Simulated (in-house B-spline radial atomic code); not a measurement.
Checks on a self-consistent run for Bh+, [Rn] 5f14 (6d3/2)4 7s2. Method: Dirac-Hartree-Fock, average of the jj configuration, Fermi nucleus of rms radius 5.97332 fm. Calculated with a radial B-spline atomic code at the basis-set limit.

```csv
orbital,q,ε (Eh),<1/r>,<r²>,small-component weight
1s1/2,2,-6256.54208,166.112,0.000165154,0.18328
2s1/2,2,-1251.78668,43.7495,0.00236523,0.044681
2p1/2,2,-1213.90061,43.9809,0.00155938,0.045098
2p3/2,4,-905.31864,27.2042,0.00270742,0.035223
3s1/2,2,-334.81031,15.5169,0.0154946,0.01564
3p1/2,2,-317.13398,15.4777,0.013663,0.015663
3p3/2,4,-242.74432,11.029,0.0196159,0.012765
3d3/2,4,-215.70538,10.9089,0.0144733,0.01262
3d5/2,6,-202.35335,10.1794,0.0160057,0.011975
4s1/2,2,-95.09664,6.61469,0.0699937,0.0059748
4p1/2,2,-86.65329,6.51858,0.0684469,0.0058882
4p3/2,4,-65.64566,5.03674,0.092392,0.0048325
4d3/2,4,-52.53635,4.8598,0.0886404,0.0045904
4d5/2,6,-48.95746,4.59993,0.0957327,0.0043467
4f5/2,6,-31.72540,4.36799,0.0835942,0.0039762
4f7/2,8,-30.70668,4.27163,0.0867249,0.0038759
5s1/2,2,-24.30662,3.00137,0.280429,0.0021285
5p1/2,2,-20.60420,2.89151,0.294816,0.0020216
5p3/2,4,-14.87923,2.33129,0.395032,0.0016116
5d3/2,4,-9.42387,2.11866,0.460126,0.0013772
5d5/2,6,-8.55573,2.01003,0.499864,0.0012799
5f5/2,6,-2.18247,1.58933,0.794244,0.00084469
5f7/2,8,-2.00777,1.55702,0.817437,0.00081727
6s1/2,2,-4.48043,1.29301,1.27082,0.00057586
6p1/2,2,-3.22075,1.17023,1.52608,0.00048237
6p3/2,4,-2.01102,0.931773,2.20207,0.00033385
6d3/2,4,-0.67442,0.656413,4.47634,0.00016524
7s1/2,2,-0.61703,0.454062,8.8413,8.0618e-05
```

Electron-electron repulsion V_ee = 14491.3868 hartree.

Q: What total energy follows from the eigenvalues?

A: The eigenvalues count the repulsion twice, so E = Σqε - V_ee = -27278.423 - 14491.387 = -41769.810 hartree; the run printed -41769.810.

Q: Does the Dirac virial theorem hold?

A: For a point nucleus E = -2c²Σq·w, with w the small-component weight. Here Σq·w = 1.1092 and c = 137.0360, so the ratio E/(-2c²Σq·w) is 1.002685; the finite nucleus accounts for the departure from 1.

Q: What diamagnetic shielding (Lamb formula) and susceptibility (Langevin formula) do the radii give?

A: σ = (α²/3)Σq<1/r> = 1056.98/(3·137.036²) = 18762 ppm, and χ = -0.79199×10⁻⁶·Σq<r²> = -56.98×10⁻⁶ cm³/mol with Σq<r²> = 71.946 bohr². Both are non-relativistic formulas without the paramagnetism of open shells; for so heavy an element the full relativistic shielding is larger by tens of per cent and can be twice as large.

The run behind this took 1.7 s of wall time on one thread (processor not recorded).
